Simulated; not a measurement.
Cu IX, configuration [Ne] 3s1 3p6 3d4 (not the ground configuration). Method: scalar-relativistic Kohn-Sham, r2SCAN, spin-polarised, spherical densities, finite nucleus; open shells are filled with parallel spins first; meta-GGA in the generalised Kohn-Sham scheme; Fermi nuclear charge, rms radius 3.8823 fm; computed with a radial shooting solver on a logarithmic mesh with Libxc functionals.

Unscreened Slater integrals over Kohn-Sham orbitals (eV). They are taken over the spin-up orbitals.

\begin{tabular}{lr}
integral & value \\ \hline
F0(3d,3d) & 37.051 \\
F2(3d,3d) & 18.364 \\
F4(3d,3d) & 11.696 \\
F0(3d,3p) & 36.540 \\
F2(3d,3p) & 17.922 \\
G1(3d,3p) & 21.317 \\
G3(3d,3p) & 13.487 \\
F0(3d,3s) & 36.801 \\
G2(3d,3s) & 16.447 \\
F0(3d,2p) & 48.938 \\
F2(3d,2p) & 11.390 \\
G1(3d,2p) & 9.1868 \\
G3(3d,2p) & 5.2350 \\
F0(3p,3p) & 36.443 \\
F2(3p,3p) & 18.470 \\
F0(3p,3s) & 36.665 \\
G1(3p,3s) & 24.359 \\
F0(3p,2p) & 48.948 \\
F2(3p,2p) & 10.564 \\
G0(3p,2p) & 4.1799 \\
G2(3p,2p) & 4.4260 \\
F0(3s,3s) & 36.933 \\
F0(3s,2p) & 48.822 \\
G1(3s,2p) & 4.3265 \\
F0(2p,2p) & 120.39 \\
F2(2p,2p) & 56.811 \\
\end{tabular}

Derived for the open shells (J is the average intra-shell exchange parameter used in DFT+U). 3d: Racah B = F2/49 - 5 F4/441 = 0.2422 eV, C = 35 F4/441 = 0.9282 eV, C/B = 3.83, F4/F2 = 0.637, J = (F2 + F4)/14 = 2.147 eV.

Timing: the run behind this took 0.12 s of wall time on one thread (processor not recorded).
